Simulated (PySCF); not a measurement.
PySCF was given this input:
```python
from pyscf import gto, scf, tdscf

mol = gto.M(
    atom='''
Si   -0.02091660   -0.75395198    0.03636846
Cl    1.65234680    0.35850615    0.01659573
Cl   -1.63002508    0.44609452   -0.05540734
H    -0.06823602   -1.50249913    1.28292522
H    -0.01840094   -1.62038451   -1.13228636
''',
    basis='6-31g*',
    verbose=4,
)

mf = scf.RHF(mol)
mf.kernel()
td = mf.TDA()
td.nstates = 5
td.kernel()
td.analyze()
```

**Question.** Predict the total energy from HF/6-31G*, TDA (PySCF).

**Answer.** -1209.1354 Eh

**Question.** Estimate the excitation energies found that HF/6-31G*, TDA returns for this input.

**Answer.** 9.38, 9.51, 9.91, 10.24, 10.42 eV
